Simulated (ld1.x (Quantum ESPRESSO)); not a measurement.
Building the TM potential for Pm (BP86, fully relativistic).

```json
{
  "Element": "promethium",
  "Generator": "ld1.x (Quantum ESPRESSO) 7.5",
  "Type": "norm-conserving Troullier–Martins (Kleinman–Bylander form)",
  "Functional": "BP86",
  "Relativity": "fully relativistic",
  "Frozen core": "[Kr] 4d10 5s2",
  "Valence charge": "13",
  "Reference configuration": "4f5 5p6 5d0 6s2 6p0",
  "Partial waves": "6s (bound): rc 3.35 bohr; 5p (bound): rc 1.85 bohr; 5d (bound, empty): rc 3.75 bohr; 4f (bound): rc 1.40 bohr",
  "Local potential": "all-electron potential smoothed inside 3.40 bohr (lloc = -2)",
  "Core correction": "Bessel-smoothed model core, default radius (core density twice the valence density)"
}
```

Open shells are filled in proportion to 2j + 1 (rel_dist='average').

All-electron outer shells of the reference configuration (BP86, scalar-relativistic, ld1.x):

| shell | level (eV) | outermost node (bohr) | outermost maximum (bohr) |
| --- | --- | --- | --- |
| 4d | -122.84 | 0.29 | 0.60 |
| 5s | -41.97 | 0.70 | 1.29 |
| 5p | -22.76 | 0.75 | 1.46 |
| 6s | -3.68 | 1.74 | 3.72 |
| 4f | -2.26 | – | 0.64 |
| 5d | -1.93 | 0.86 | 2.20 |
| 6p | -1.30 | 2.09 | 5.02 |

Question: Does the generator finish with these settings?

Answer: Yes, a potential is produced.

Question: Estimate the cutoffs (Ry, on a coarse ladder) from which the occupation-weighted sum of valence levels, in a spherical-Bessel basis at the reference potential, stays within 10 and 1 mRy of its value at 400 Ry.

Answer: 180 Ry and 300 Ry.

Question: What does a ghost test show?

Answer: No extra level below or beside the all-electron valence levels (s, p1/2, p3/2, d3/2, d5/2, f5/2, f7/2 tested). The logarithmic derivative shows an extra or strongly shifted pseudo pole above the reference energy (s near 1.26 Ry).

Question: Which valence shell sets the plane-wave cutoff?

Answer: 4f: its level needs 200 Ry to come within 1 mRy, against 50 Ry for 5p.

Question: Tests: 4f5 5p6 5d0 6s1 6p0; 4f5 5p6 5d0 6s0 6p0; 4f4 5p6 5d0 6s0 6p0; 4f5 5p6 5d1 6s0 6p0; 4f5 5p5 5d0 6s2 6p0; 4f3 5p6 5d0 6s0 6p0; 4f5 5p6 5d0 6s1 6p1. Which has the largest error in its energy relative to the reference configuration, and how large is it?

Answer: 4f3 5p6 5d0 6s0 6p0, with -2162 meV (all-electron minus pseudo) on +81.38 eV.

Timing: the run behind this took 3.3 s of wall time on one thread (processor not recorded).
